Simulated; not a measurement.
`C[S][Zn][CH3]` + `N=COC[SeH]` → `[CH3][Zn][O]C=N` + `CSC[SeH]`  (redistribution)

Isolated molecules relaxed with PBE0-D4/def2-TZVP; ΔE leaves out vibrations. CCSD(T)/CBS adds triple-zeta CCSD(T) − MP2 to the extrapolated MP2 energy (def2 sets, frozen cores). Functionals use def2-TZVPP. For Se outer-core shells are correlated without core-valence functions, which leaves a few kJ/mol of doubt a bond. Scalar relativity is left out up to krypton. Each species was taken in one conformer, which may not be the lowest.

```
          species  PBE0-D4 energy (Eh)
  `C[S][Zn][CH3]`          -2256.99821
     `N=COC[SeH]`          -2610.28848
`[CH3][Zn][O]C=N`          -1988.20268
       `CSC[SeH]`          -2879.09136
```

Question: Work out ΔE.

Answer: ΔE = (-1988.20268) + (-2879.09136) − (-2256.99821) − (-2610.28848) = -0.00735 Eh = -19.3 kJ/mol. CCSD(T)/CBS gives -24.8 kJ/mol.

Largest T1 diagnostic among the species: 0.016.

In def2-TZVPP, CCSD(T) changes the Hartree–Fock value by −10.6 kJ/mol (the triples alone add −1.4 kJ/mol) and MP2 changes it by −16.2 kJ/mol. The D4 term adds −4.6 kJ/mol with B3LYP and −2.2 kJ/mol with PBE0; it sums over pairs of atoms, weighted by their polarisabilities, and B3LYP, whose exchange is more repulsive, gets the larger term.

B3LYP here is the variant with VWN-RPA as its local correlation; programs differ in this.

Wall-clock times of runs on species here (10 atoms): PBE0-D4/def2-TZVPP single point (4 runs), 3.3 to 5.5 s each; PBE0-D4/def2-TZVP relaxation (4 runs), 19 to 42 s each; PBE0-D4/def2-TZVP vibrational analysis (2 runs), 2.2 to 2.9 min each; CCSD(T)/def2-TZVPP single point (2 runs), 2.6 to 4.3 min each. They ran on 4 threads of Arm Neoverse V1 or Arm Neoverse V2. The hosts were shared with other jobs. The program was a development build.
